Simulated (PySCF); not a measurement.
PySCF input (M06-2X/def2-TZVPD):

```python
from pyscf import gto, scf, dft

mol = gto.M(
    atom='''
    Ge   -0.00000000   -0.00000000   -1.59327959
    I     0.00000000    0.00000000    0.96198013
    ''',
    basis='def2-tzvpd',
    ecp='def2-tzvp',
    charge=0,
    spin=1,
    symmetry='C2v',
    verbose=4,
)

mf = dft.UKS(mol, xc='m062x').density_fit(auxbasis='def2-universal-jkfit')
mf.grids.level = 4
mf.conv_tol = 1e-9
mf.max_cycle = 100
mf.max_memory = 1500
mf.kernel()
if not mf.converged:
    mf = mf.newton()
    mf.kernel(mf.make_rdm1())
mf.analyze()
```

Output from the end of the SCF, cut off partway through the alpha orbital energies:

```
Extra cycle  E= -2374.64383570134  delta_E= -1.63e-10  |g|= 5.49e-06  |ddm|= 2.53e-05
converged SCF energy = -2374.64383570134  <S^2> = 0.75732719  2S+1 = 2.0073138
**** SCF Summaries ****
Total Energy =                       -2374.643835701337139
Nuclear Repulsion Energy =             165.674653508802606
One-electron Energy =                -3743.243431245102784
Two-electron Energy =                 1202.924942034963124
Two-electron Coulomb Energy =         1304.146926949131057
DFT Exchange-Correlation Energy =     -101.221984914168019
HOMO-LUMO gap [eV] =                     3.752917101861501
Wave-function symmetry = B1
alpha occupancy for each irrep:     A1   A2   B1   B2
                                    14    2    7    6
beta  occupancy for each irrep:     A1   A2   B1   B2
                                    14    2    6    6
**** MO energy ****
alpha MO #1 (A1 #1), energy= -401.062471583625 occ= 1
alpha MO #2 (A1 #2), energy= -50.5710923587249 occ= 1
alpha MO #3 (B2 #1), energy= -45.0951454310807 occ= 1
alpha MO #4 (B1 #1), energy= -45.0946272693276 occ= 1
alpha MO #5 (A1 #3), energy= -45.0933643158801 occ= 1
alpha MO #6 (A1 #4), energy= -7.0975240338379 occ= 1
alpha MO #7 (A1 #5), energy= -6.53594180219103 occ= 1
alpha MO #8 (A1 #6), energy= -5.08686998992857 occ= 1
alpha MO #9 (B2 #2), energy= -5.0833444122055 occ= 1
alpha MO #10 (B1 #2), energy= -5.08172659704135 occ= 1
alpha MO #11 (B2 #3), energy= -4.70064732384069 occ= 1
alpha MO #12 (B1 #3), energy= -4.69548602413266 occ= 1
alpha MO #13 (A1 #7), energy= -4.69453936440883 occ= 1
alpha MO #14 (A1 #8), energy= -2.05566652838668 occ= 1
alpha MO #15 (B2 #4), energy= -2.05418049006293 occ= 1
alpha MO #16 (B1 #4), energy= -2.05277857057176 occ= 1
alpha MO #17 (A2 #1), energy= -2.04964405587348 occ= 1
alpha MO #18 (A1 #9), energy= -2.04956259072977 occ= 1
alpha MO #19 (A1 #10), energy= -1.43733736616386 occ= 1
alpha MO #20 (B2 #5), energy= -1.43546215293647 occ= 1
alpha MO #21 (A2 #2), energy= -1.43351907085888 occ= 1
alpha MO #22 (A1 #11), energy= -1.42865825760929 occ= 1
alpha MO #23 (B1 #5), energy= -1.42786505424153 occ= 1
alpha MO #24 (A1 #12), energy= -0.782294739918683 occ= 1
alpha MO #25 (A1 #13), energy= -0.542690657239049 occ= 1
alpha MO #26 (B1 #6), energy= -0.341192643142627 occ= 1
alpha MO #27 (A1 #14), energy= -0.34086530206288 occ= 1
alpha MO #28 (B2 #6), energy= -0.33476541599692 occ= 1
alpha MO #29 (B1 #7), energy= -0.2264151050978 occ= 1
alpha MO #30 (B2 #7), energy= -0.0884979442775773 occ= 0
alpha MO #31 (A1 #15), energy= -0.0127514344482417 occ= 0
alpha MO #32 (B2 #8), energy= 0.0284620155975404 occ= 0
alpha MO #33 (B1 #8), energy= 0.0310950796052865 occ= 0
alpha MO #34 (A1 #16), energy= 0.0325933765684676 occ= 0
alpha MO #35 (A1 #17), energy= 0.0409791534400368 occ= 0
alpha MO #36 (A1 #18), energy= 0.0903316791982088 occ= 0
alpha MO #37 (A2 #3), energy= 0.0912741904572494 occ= 0
alpha MO #38 (A1 #19), energy= 0.0941672039001886 occ= 0
alpha MO #39 (B2 #9), energy= 0.113968287109384 occ= 0
alpha MO #40 (B1 #9), energy= 0.121584601932266 occ= 0
alpha MO #41 (A1 #20), energy= 0.147255241637826 occ= 0
alpha MO #42 (B2 #10), energy= 0.147312831163647 occ= 0
alpha MO #43 (B1 #10), energy= 0.149437385043999 occ= 0
alpha MO #44 (A1 #21), energy= 0.156518896796637 occ= 0
alpha MO #45 (A2 #4), energy= 0.1566243840804 occ= 0
alpha MO #46 (A1 #22), energy= 0.188658121458614 occ= 0
alpha MO #47 (B2 #11), energy= 0.278471438483123 occ= 0
alpha MO #48 (B1 #11), energy= 0.281465240590414 occ= 0
alpha MO #49 (A1 #23), energy= 0.290207579756058 occ= 0
alpha MO #50 (B2 #12), energy= 0.314323898448585 occ= 0
alpha MO #51 (A2 #5), energy= 0.319253893463422 occ= 0
alpha MO #52 (B1 #12), energy= 0.320679868000077 occ= 0
alpha MO #53 (A1 #24), energy= 0.321550852299417 occ= 0
alpha MO #54 (A1 #25), energy= 0.38105572193554 occ= 0
alpha MO #55 (A2 #6), energy= 0.408291670248297 occ= 0
alpha MO #56 (A1 #26), energy= 0.40839658142842 occ= 0
alpha MO #57 (B2 #13), energy= 0.428552681260101 occ= 0
alpha MO #58 (B1 #13), energy= 0.429484436893667 occ= 0
alpha MO #59 (A1 #27), energy= 0.447325359517868 occ= 0
alpha MO #60 (B1 #14), energy= 0.471028356928166 occ= 0
alpha MO #61 (B2 #14), energy= 0.479393891430597 occ= 0
alpha MO #62 (A1 #28), energy= 0.535131138664669 occ= 0
alpha MO #63 (A1 #29), energy= 0.570313456117001 occ= 0
alpha MO #64 (A1 #30), energy= 0.792218385482058 occ= 0
alpha MO #65 (B2 #15), energy= 0.861078239914633 occ= 0
alpha MO #66 (B1 #15), energy= 0.866623549321389 occ= 0
alpha MO #67 (A2 #7), energy= 0.892393298512926 occ= 0
alpha MO #68 (A1 #31), energy= 0.892739598954028 occ= 0
alpha MO #69 (A1 #32), energy= 0.895957810629971 occ= 0
alpha MO #70 (B1 #16), energy= 0.937955602581702 occ= 0
alpha MO #71 (B2 #16), energy= 0.938141358380818 occ= 0
alpha MO #72 (A2 #8), energy= 1.01188087959167 occ= 0
alpha MO #73 (B1 #17), energy= 1.02144731015141 occ= 0
alpha MO #74 (A1 #33), energy= 1.02195362415497 occ= 0
alpha MO #75 (B2 #17), energy= 1.02774465774003 occ= 0
alpha MO #76 (B2 #18), energy= 1.04362479167043 occ= 0
alpha MO #77 (B1 #18), energy= 1.0477846811833 occ= 0
alpha MO #78 (A2 #9), energy= 1.08686728000944 occ= 0
alpha MO #79 (A1 #34), energy= 1.09647843061725 occ= 0
alpha MO #80 (A1 #35), energy= 1.15937474931642 occ= 0
alpha MO #81 (B2 #19), energy= 1.23042382974987 occ= 0
alpha MO #82 (B1 #19), energy= 1.23208134604599 occ= 0
alpha MO #83 (A1 #36), energy= 1.33425737482683 occ= 0
alpha MO #84 (B1 #20), energy= 1.35534836415086 occ= 0
alpha MO #85 (B2 #20), energy= 1.35771146038417 occ= 0
alpha MO #86 (A1 #37), energy= 1.55152936136293 occ= 0
alpha MO #87 (A2 #10), energy= 1.57024105149096 occ= 0
alpha MO #88 (A1 #38), energy= 1.57050660745914 occ= 0
alpha MO #89 (B2 #21), energy= 1.58314891575752 occ= 0
alpha MO #90 (B1 #21), energy= 1.5856162789651 occ= 0
alpha MO #91 (A1 #39), energy= 1.67376407308975 occ= 0
alpha MO #92 (A1 #40), energy= 2.71409318201192 occ= 0
alpha MO #93 (A2 #11), energy= 2.7336507212381 occ= 0
alpha MO #94 (B1 #22), energy= 2.74548211966739 occ= 0
alpha MO #95 (B2 #22), energy= 2.74870270793885 occ= 0
alpha MO #96 (A1 #41), energy= 2.83716530211019 occ= 0
alpha MO #97 (B1 #23), energy= 3.15837416295165 occ= 0
alpha MO #98 (B2 #23), energy= 3.1583849592695 occ= 0
alpha MO #99 (A1 #42), energy= 3.16266497995549 occ= 0
alpha MO #100 (A2 #12), energy= 3.16269567781845 occ= 0
alpha MO #101 (B2 #24), energy= 3.2386701568553 occ= 0
alpha MO #102 (B1 #24), energy= 3.2413597877072 occ= 0
```
